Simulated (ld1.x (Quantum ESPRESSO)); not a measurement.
# Building the PAW potential for thulium (LDA (PZ), fully relativistic).

Tm, PAW, made with ld1.x (Quantum ESPRESSO) 7.5 (LDA (PZ), fully relativistic). Core [Kr] 4d10, reference 4f13 5s2 5p6 5d0 6s1 6p1. Waves: 5s (bound): rcut 2.35, rcutus 2.60 bohr; 6s (bound): rcut 2.35, rcutus 2.60 bohr; 5p (bound): rcut 2.30, rcutus 3.00 bohr; 6p (bound): rcut 2.30, rcutus 3.00 bohr; 5d (bound, empty): rcut 2.40, rcutus 2.65 bohr; 5d channel at 5 Ry: rcut 2.40, rcutus 2.65 bohr; 4f (bound): rcut 0.55, rcutus 0.70 bohr; 4f channel at 0.05 Ry: rcut 0.55, rcutus 0.70 bohr. Local part: all-electron potential smoothed inside 2.35 bohr (lloc = -2). Core correction: Bessel-smoothed model core inside 0.35 bohr. Augmentation charge: PSQ, inside the norm-conserving radii.

Open shells are filled in proportion to 2j + 1 (rel_dist='average').

Problem. Does this generation succeed?

Solution. No. ld1.x (Quantum ESPRESSO) 7.5 stopped with "new_paw_hamiltonian: negative rho": the spherical valence density built from the smooth waves and the augmentation charge turned negative at some radius.

The calculation behind this lasted 0.49 s of wall time on one thread (processor not recorded).
